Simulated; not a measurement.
The numbers below are computed, except where a source is named.
Coulomb parameter of the 5f shell of the curium ion Cm3+ in the model configuration [Rn] 5f6 7s1, as a second difference U = [E(n + 0.25) + E(n - 0.25) - 2 E(n)] / (0.25)^2 with all orbitals relaxed. "Bare": the charge of the atom changes with n. "Screened": the 7s shell takes up the change at fixed total charge, which measures U(5f,5f) + U(7s,7s) - 2 U(5f,7s). Level of theory: scalar-relativistic Kohn-Sham, PBE, spin-unpolarised, spherical densities, point nucleus (a radial shooting solver on a logarithmic mesh with Libxc functionals).

| case | configuration | E - E(n) (eV) |
|---|---|---|
| start | [Rn] 5f6 7s1 | 0.000 |
| bare +0.25 | [Rn] 5f6.25 7s1 | -8.754 |
| bare -0.25 | [Rn] 5f5.75 7s1 | 9.713 |
| screened +0.25 | [Rn] 5f6.25 7s0.75 | -2.788 |
| screened -0.25 | [Rn] 5f5.75 7s1.25 | 3.068 |

U(bare) = 15.339 eV, U(screened by 7s) = 4.487 eV, against the Slater integral F0(5f,5f) = 21.422 eV with frozen orbitals.

Timing: 5 timed runs behind this took 0.19 to 0.2 s of wall time each (median 0.2 s), on one thread (processor not recorded).
